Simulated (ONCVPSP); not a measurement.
# How hard is this indium (In) ONCV potential?

```
Element                 : In (Z = 49)
Generator               : ONCVPSP 4.0.1
Type                    : optimised norm-conserving Vanderbilt (ONCV)
Functional              : PBE
Relativity              : fully relativistic
Frozen core             : [Ar] 3d10
Valence charge          : 21
Reference configuration : 4s2 4p6 4d10 5s2 5p1
Partial waves           : 4s+5s: rc 1.20 bohr, ncon 4, nbas 8, qcut 8.2 1/bohr, 3 projectors, debl 1.3 Ha; 4p+5p: rc 1.60 bohr, ncon 4, nbas 9, qcut 10.5 1/bohr, 2 projectors; 4d: rc 1.70 bohr, ncon 4, nbas 9, qcut 8.7 1/bohr, 1 projector; f scattering state at 0.09 Ha: rc 1.55 bohr, ncon 4, nbas 9, qcut 7 1/bohr, 2 projectors, debl 2.2 Ha
Local potential         : polynomial inside 0.85 bohr (lpopt 5, dvloc0 1 Ha)
Core correction         : none
```

Open shells are filled in proportion to 2j + 1.

Q: For each optimised wave give the share of its norm inside rc, the residual kinetic energy above qcut (Ha) and the cutoffs (Ha) for errors of 10, 1, 0.1 and 0.01 mHa per electron.

A:

| wave | norm inside rc | residual KE | 10 mHa | 1 mHa | 0.1 mHa | 0.01 mHa |
| --- | --- | --- | --- | --- | --- | --- |
| 4s | 0.887 | 6.1e-04 | 25.3 | 31.8 | 106.8 | 133.1 |
| 5s | 0.042 | 2.4e-04 | 21.0 | 29.3 | 43.1 | 113.0 |
| s projector 3 | 0.037 | 3.3e-04 | 21.8 | 30.2 | 45.5 | 89.0 |
| 4p j=3/2 | 0.960 | 3.5e-09 | 17.8 | 22.2 | 25.9 | 29.6 |
| 5p j=3/2 | 0.033 | 2.7e-09 | 11.8 | 16.9 | 20.9 | 32.9 |
| 4p j=1/2 | 0.969 | 2.8e-09 | 19.4 | 24.8 | 29.4 | 33.3 |
| 5p j=1/2 | 0.040 | 2.9e-09 | 13.0 | 18.5 | 22.8 | 27.0 |
| 4d j=5/2 | 0.852 | 5.8e-06 | 24.4 | 29.4 | 33.3 | 37.5 |
| 4d j=3/2 | 0.861 | 6.3e-06 | 24.7 | 29.5 | 33.4 | 37.8 |
| f projector 1 j=7/2 | 0.000 | 1.8e-07 | 0.2 | 0.4 | 1.6 | 10.5 |
| f projector 2 j=7/2 | 0.347 | 5.3e-02 | 31.1 | 98.7 | 165.9 | 182.8 |
| f projector 1 j=5/2 | 0.000 | 1.9e-07 | 0.2 | 0.4 | 1.6 | 10.6 |
| f projector 2 j=5/2 | 0.348 | 5.3e-02 | 31.2 | 99.3 | 166.0 | 182.9 |

The occupied waves need 32 Ha and 107 Ha for 1 and 0.1 mHa. Rows with under 1 % of the norm inside rc give no meaningful cutoff. The cutoffs count occupied waves only; projector 2 of the f channel, the hardest unoccupied one, needs 99 Ha at the loose tolerance. 1 of 4 tests not solved or not reliable.

The ONCVPSP run behind this took 11 s (wall time) on one thread (processor not recorded).
